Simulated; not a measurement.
Consider the formal exchange of groups at a C–Al bond: `C#CC#[C][AlH2]` + CH₄ → `C#CC#CC` + `[AlH3]`.

Isolated molecules relaxed with PBE0-D4/def2-TZVP; ΔE leaves out vibrations. CCSD(T)/CBS adds triple-zeta CCSD(T) − MP2 to the extrapolated MP2 energy (def2 sets, frozen cores). This one scheme is used for every species. Functionals use def2-TZVPP.

```tsv
level	ΔE (kJ/mol)	difference from CCSD(T)/CBS
PBE-D4	88.4	-9.2
revPBE-D4	88.6	-9.0
r2SCAN-D4	97.5	-0.1
r2SCAN0-D4	93.7	-3.9
BHLYP-D4	93.0	-4.6
ωB97M-V	91.8	-5.8
B2PLYP	97.0	-0.6
BLYP	95.3	-2.3
r2SCAN	97.6	0.0
PBE0	87.0	-10.6
BHLYP	91.8	-5.8
LC-ωPBE	82.8	-14.8
CCSD(T)/def2-TZVPP	97.8	0.2
HF/def2-QZVPP	90.8	-6.8
MP2/def2-QZVPP	99.9	2.3
CCSD/CBS(def2)	95.3	-2.3
CCSD(T)/CBS	97.6	0
```

Largest T1 diagnostic among the species: 0.014.

From r2SCAN to r2SCAN0 (25 % exact exchange), in def2-TZVPP and without D4, ΔE moves by −3.9 kJ/mol. At CCSD(T), def2-SVP lies −9.8 kJ/mol from the extrapolated value and def2-TZVPP +0.2 kJ/mol.

CCSD(T)/CBS has its own doubt, a few kJ/mol and more with outer-core shells, so smaller differences from it don't rank the levels.

Wall-clock times of runs on species here (4 to 9 atoms): revPBE-D4/def2-TZVPP single point (4 runs), 0.25 to 3.7 s each; PBE0-D4/def2-TZVP vibrational analysis (4 runs), 1.7 s to 3.7 min each. They ran on 2 threads of Arm Neoverse N1 or Intel Xeon Platinum 8375C (where recorded). Some hosts were shared with other jobs. The program was a development build.
